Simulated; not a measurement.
The same group exchange along the group O, S, Se.

Program: an electronic-structure code. Geometries: PBE0-D4/def2-TZVP. ΔE: electronic, gas phase. CBS: MP2 limit from def2 TZ/QZ plus the TZ coupled-cluster correction, frozen cores. This one scheme is used for every species. DFT in def2-TZVPP. B3LYP here is the variant with VWN-RPA as its local correlation; programs differ in this. For Se outer-core shells are correlated without core-valence functions, which leaves a few kJ/mol of doubt a bond. Scalar relativity is left out up to krypton. One conformer a species, not always the lowest.

```json
{"reaction": "`C=CCOC=C` + BH₃ → `BOC=C` + `C=CC`", "ωB97X-V (eV)": "-2.20", "B3LYP-D4 (eV)": "-2.28", "r2SCAN-D4 (eV)": "-2.29", "CCSD(T)/CBS(def2) (eV)": "-2.27"}
{"reaction": "`C=CCSC=C` + BH₃ → `BSC=C` + `C=CC`", "ωB97X-V (eV)": "-1.56", "B3LYP-D4 (eV)": "-1.58", "r2SCAN-D4 (eV)": "-1.66", "CCSD(T)/CBS(def2) (eV)": "-1.57"}
{"reaction": "`C=CC[Se]C=C` + BH₃ → `B[Se]C=C` + `C=CC`", "ωB97X-V (eV)": "-1.44", "B3LYP-D4 (eV)": "-1.44", "r2SCAN-D4 (eV)": "-1.54", "CCSD(T)/CBS(def2) (eV)": "-1.46"}
```

Largest T1 diagnostic: 0.014, for `BSC=C`.

Wall-clock times of runs on species here: PBE0-D4/def2-TZVP vibrational analysis (6 runs), 3.5 s to 2.9 min each. They ran on 2 to 4 threads of various AMD EPYC, Arm Neoverse and Intel Xeon processors (where recorded). Some shared hosts; development build.
